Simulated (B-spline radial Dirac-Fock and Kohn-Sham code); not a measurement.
## Electron momentum distribution of Fm⁸⁸⁺: Compton profiles

System: fermium as Fm⁸⁸⁺ in the configuration [Ne] 3s2.

Input file task.json (cfg lists n, l and occupation; rrms is the nuclear radius in fm):

```json
{"items": [{
  "Z": 100,
  "q": 88,
  "cfg": [[1, 0, 2], [2, 0, 2], [2, 1, 6], [3, 0, 2]],
  "A": 257,
  "rrms": 5.8852,
  "do": ["scatter"],
  "s": [0.0, 0.05, 0.1, 0.15, 0.2, 0.25, 0.3, 0.35, 0.4, 0.45, 0.5, 0.6, 0.7, 0.8, 0.9, 1.0, 1.1, 1.2, 1.4, 1.6, 1.8, 2.0, 2.5, 3.0, 3.5, 4.0, 5.0, 6.0],
  "pz": [0, 0.1, 0.2, 0.3, 0.4, 0.5, 0.6, 0.8, 1.0, 1.2, 1.4, 1.6, 1.8, 2.0, 2.5, 3.0, 4.0, 5.0, 7.0, 10.0, 15.0, 20.0, 30.0, 40.0, 60.0, 100.0],
  "hv_scatter": [2000, 8047.8, 17479.3, 20000, 30000, 50000, 200000, 500000]
}]}
```

Launch: `python xray_run.py task.json out`

Method: the impulse approximation on configuration-average Dirac-Fock orbitals. Computed with a radial finite-basis atomic code. pz is in atomic units of momentum; subshell profiles are per electron, for a selection of subshells; open shells are spread over both j values by their weights.

| pz | J total | J 1s1/2 | J 2s1/2 | J 2p3/2 | J 3s1/2 |
| --- | --- | --- | --- | --- | --- |
| 0 | 0.2275 | 0.00646 | 0.0230 | 0.0135 | 0.0463 |
| 0.8 | 0.2267 | 0.00646 | 0.0230 | 0.0135 | 0.0459 |
| 1 | 0.2263 | 0.00646 | 0.0230 | 0.0135 | 0.0458 |
| 1.2 | 0.2259 | 0.00646 | 0.0229 | 0.0135 | 0.0455 |
| 1.4 | 0.2253 | 0.00646 | 0.0229 | 0.0135 | 0.0453 |
| 1.6 | 0.2246 | 0.00646 | 0.0229 | 0.0135 | 0.0450 |
| 1.8 | 0.2239 | 0.00646 | 0.0228 | 0.0135 | 0.0447 |
| 2 | 0.2231 | 0.00645 | 0.0228 | 0.0135 | 0.0443 |
| 2.5 | 0.2207 | 0.00645 | 0.0227 | 0.0135 | 0.0432 |
| 3 | 0.2179 | 0.00645 | 0.0225 | 0.0135 | 0.0420 |
| 4 | 0.2111 | 0.00644 | 0.0222 | 0.0135 | 0.0389 |
| 5 | 0.2030 | 0.00643 | 0.0218 | 0.0135 | 0.0353 |
| 7 | 0.1846 | 0.00639 | 0.0206 | 0.0135 | 0.0274 |
| 10 | 0.1572 | 0.00632 | 0.0184 | 0.0133 | 0.0163 |
| 15 | 0.1247 | 0.00616 | 0.0141 | 0.0127 | 0.00615 |
| 20 | 0.1057 | 0.00594 | 0.00978 | 0.0115 | 0.00420 |
| 30 | 0.07286 | 0.00537 | 0.00375 | 0.00802 | 0.00336 |
| 40 | 0.04474 | 0.00471 | 0.00128 | 0.00476 | 0.00132 |
| 60 | 0.01820 | 0.00338 | 0.000554 | 0.00137 | 0.000162 |
| 100 | 0.005382 | 0.00154 | 0.000395 | 0.000127 | 0.000112 |

J(0) = 0.2275. The 3s1/2 subshell gives the largest part, 41 %.

Mean momentum ⟨p⟩ by subshell (a.u.): 1s1/2 132, 2s1/2 47.6, 2p1/2 60.9, 2p3/2 46.4, 3s1/2 25.3.
